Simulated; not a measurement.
All-electron atom: Pm0.5+ in [Xe] 4f5.5 6s1 (fractional occupations, a model configuration).

Calculated with a radial shooting solver on a logarithmic mesh with Libxc functionals: scalar-relativistic Kohn-Sham, BLYP, spin-unpolarised, spherical densities, finite nucleus; Fermi nuclear charge, rms radius 4.962 fm.

Energy parts (Ry):
total: -20041.2677
kinetic: 21374.3016
electron-nucleus: -48727.1216
Hartree: 7770.5023
exchange-correlation: -458.9500

Orbitals (lengths in bohr, moments of r in powers of bohr; r(max) is where P^2 peaks):
| orbital | occ. | eigenvalue (Ry) | r(max) | <r^4> |
|---|---|---|---|---|
| 1s | 2 | -3309.151 | 0.01479 | 1.417e-06 |
| 2s | 2 | -538.0165 | 0.08380 | 0.0002295 |
| 2p | 6 | -480.5272 | 0.06761 | 0.0001695 |
| 3s | 2 | -117.2596 | 0.2386 | 0.009086 |
| 3p | 6 | -99.20558 | 0.2338 | 0.009496 |
| 3d | 10 | -74.44322 | 0.1917 | 0.007711 |
| 4s | 2 | -23.26645 | 0.5519 | 0.2295 |
| 4p | 6 | -17.34468 | 0.5760 | 0.3020 |
| 4d | 10 | -8.98170 | 0.6026 | 0.4990 |
| 4f | 5.5 | -0.15867 | 0.6401 | 29.10 |
| 5s | 2 | -3.11772 | 1.293 | 8.419 |
| 5p | 6 | -1.72705 | 1.474 | 18.02 |
| 6s | 1 | -0.38867 | 3.667 | 668.5 |

The highest occupied level is 4f at -2.159 eV. The density falls to 0.001 e/bohr^3 at r = 4.73 bohr. The electron density at the nucleus is 5.14e+05 e/bohr^3 (large components only).

The calculation behind this took 0.15 s (wall time) on one thread (processor not recorded).
